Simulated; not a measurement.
A set of 12 reactions (group exchange), with CCSD(T)/CBS values in kJ/mol:

| reaction | ΔE |
| --- | --- |
| `FC[C@@H](F)[C@@H](F)OC(F)F` + `CF` → `FC[C@@H](F)[C@H](F)CF` + `OC(F)F` | -34.3 |
| `CCCCCCCO` + `CCC` → `CCCCCCCCO` + `CC` | 8.0 |
| `CCCCCCCO` + `C=CCCC` → `C=CCCCCCCCC` + `CCO` | 11.7 |
| `CN[SiH](N)F` + `BCl` → `N[SiH](F)BCl` + CH₃NH₂ | 99.9 |
| `CCBr` + `BC` → `CBCBr` + CH₄ | -62.9 |
| `FC[SiH2][SiH3]` + `CC(N)S` → `NC(S)C[SiH3]` + `FC[SiH3]` | 5.6 |
| `COC(C)C` + CH₃NH₂ → `CC(C)CN` + CH₃OH | -29.6 |
| `[CH3][Sc]([NH2])[NH2]` + `CCCC(=O)O` → `[NH2][Sc]([NH2])[OH]` + `CCCC(C)=O` | -150.8 |
| `S=CBS` + `[SiH3][SiH3]` → `[SiH3][SiH2]BC=S` + H₂S | 85.2 |
| `CC(C)CC(C)(C)C` + `CCCC` → `CCCCCC(C)C` + `CC(C)C` | -3.4 |
| `B[SeH]` + `N=C[SiH3]` → `N=C([SiH3])[SeH]` + BH₃ | 114.5 |
| `N=C(F)[SiH](F)[SiH3]` + `CON` → `CO[SiH](F)[SiH3]` + `N=C(N)F` | -328.4 |

Program: an electronic-structure code. Geometries: PBE0-D4/def2-TZVP. ΔE: electronic, gas phase. CCSD(T)/CBS is the MP2 limit (def2-TZVPP, def2-QZVPP) plus CCSD(T) − MP2 in def2-TZVPP, frozen cores. This one scheme is used for every species. DFT in def2-TZVPP. B3LYP here is the variant with VWN-RPA as its local correlation; programs differ in this. For Br, Sc, Se outer-core shells are correlated without core-valence functions, which leaves a few kJ/mol of doubt a bond. Scalar relativity is left out up to krypton. One conformer a species, not always the lowest. Close contacts that the SMILES don't draw, and that count in the energies: Br···B 2.47 Å in `CBCBr`; S···B 2.18 Å in `[SiH3][SiH2]BC=S`.

Q: Give the mean, mean absolute and largest difference (level minus CCSD(T)/CBS, kJ/mol) for: PBE-D4, r2SCAN-D4, PBE0-D4, B3LYP-D4, ωB97X-V, ωB97M-V, B2PLYP, PBE, B3LYP, MP2/def2-TZVPP, SCS-MP2/def2-TZVPP, HF/def2-QZVPP, MP2/def2-QZVPP, SCS-MP2/def2-QZVPP. (Estimate.)

A: the program gave:
```tsv
level	mean	mean absolute	largest
PBE-D4	-0.4	8.3	-18.2
r2SCAN-D4	-0.5	4.9	12.9
PBE0-D4	-0.5	4.6	13.6
B3LYP-D4	0.5	3.2	8.3
ωB97X-V	1.6	3.0	6.9
ωB97M-V	0.5	2.1	8.1
B2PLYP	1.4	3.6	6.8
PBE	1.5	9.0	-17.7
B3LYP	3.4	6.0	-12.6
MP2/def2-TZVPP	-2.4	4.8	-15.4
SCS-MP2/def2-TZVPP	0.2	4.1	9.6
HF/def2-QZVPP	5.8	13.6	-29.5
MP2/def2-QZVPP	-2.9	4.9	-17.5
SCS-MP2/def2-QZVPP	-0.3	4.2	-8.5
```

The largest T1 diagnostic in the set is 0.020, for `[SiH3][SiH2]BC=S` (customary mark 0.02).

CCSD(T)/CBS is a level of theory with its own doubt, and the functionals carry their triple-zeta basis error, so these figures describe this set and don't rank the functionals.

Wall times of runs on species here (3 to 30 atoms): PBE-D4/def2-TZVPP single point (46 runs), 0.2 to 17 s each on 2 to 6 threads, plus one NVIDIA H100 GPU for 9 of the runs; wB97X-V/def2-TZVPP single point (46 runs), 0.45 to 27 s each on 2 to 6 threads, plus one NVIDIA H100 GPU for 9 of the runs; CCSD(T)/def2-QZVPP single point (11 runs), 4.6 s to 4.8 min each on 2 threads, plus one NVIDIA H100 GPU for 3 of the runs; PBE0-D4/def2-TZVP vibrational analysis (31 runs), 1.7 s to 4.1 min each on 2 to 4 threads, plus one NVIDIA H100 GPU for one of the runs. They ran on various AMD EPYC, Arm Neoverse and Intel Xeon processors (where recorded). Some hosts and some GPUs were shared, so the times are rough. The program was a development build.
